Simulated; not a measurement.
Reactions of C3H6BF, SMILES `C=C(F)BC`.

Computed with an electronic-structure code on PBE0-D4/def2-TZVP structures; ΔE is electronic, products minus reactants. CCSD(T)/CBS adds triple-zeta CCSD(T) − MP2 to the extrapolated MP2 energy (def2 sets, frozen cores). This one scheme is used for every species. Functionals use def2-TZVPP. def2 core potentials past Kr. For Br, Sb, Te outer-core shells are correlated without core-valence functions, which leaves a few kJ/mol of doubt a bond. Scalar relativity is left out up to krypton. Each species was taken in one conformer, which may not be the lowest.

| reaction | ωB97M-V (kJ/mol) | MP2/CBS(def2) (kJ/mol) | CCSD(T)/CBS(def2) (kJ/mol) |
| --- | --- | --- | --- |
| `C=C(F)BC` + `C[SiH2]O` → `C=C(F)O[SiH2]C` + `BC` | 62 | 73 | 72 |
| `C=C(F)BC` + HBr → `C=C(Br)BC` + H–F | -19 | -51 | -36 |
| `C=C(F)BC` + `O=C(O)O` → `CBOC(=O)O` + `C=CF` | -89 | -89 | -90 |
| `C=C(F)BC` → `CC1CB1F` | -94 | -107 | -91 |
| `C=C(F)BC` + `C=C=C(C)F` → `C=C=C(F)BC` + `C=C(C)F` | -21 | -21 | -19 |
| `C=C(F)BC` + H₂O → `C=C(F)BO` + CH₄ | -148 | -143 | -143 |
| `C=C(F)BC` + `SC[SiH2][SbH2]` → `C=C(F)BS` + `CC[SiH2][SbH2]` | -91 | -94 | -93 |
| `C=C(F)BC` + SiH₄ → `C=C(F)B[SiH3]` + CH₄ | 21 | 21 | 17 |
| `C=C(F)BC` + `Cl[SiH]1C[SiH2]1` → `CB[SiH]1C[SiH2]1` + `C=C(F)Cl` | 145 | 140 | 144 |
| `C=C(F)BC` + H₂Te → `CB[TeH]` + `C=CF` | -43 | -60 | -54 |

Largest T1 diagnostic: 0.014, for `CBOC(=O)O`.

Wall times of runs on species here (2 to 14 atoms): PBE0-D4/def2-TZVPP single point (27 runs), 0.15 to 4.3 s each on 2 to 4 threads, plus one NVIDIA H100 GPU for one of the runs; PBE0-D4/def2-TZVP vibrational analysis (20 runs), 0.8 s to 2.9 min each on 2 to 4 threads. They ran on various AMD EPYC, Arm Neoverse and Intel Xeon processors (where recorded). Some hosts and some GPUs were shared, so the times are rough. The program was a development build.
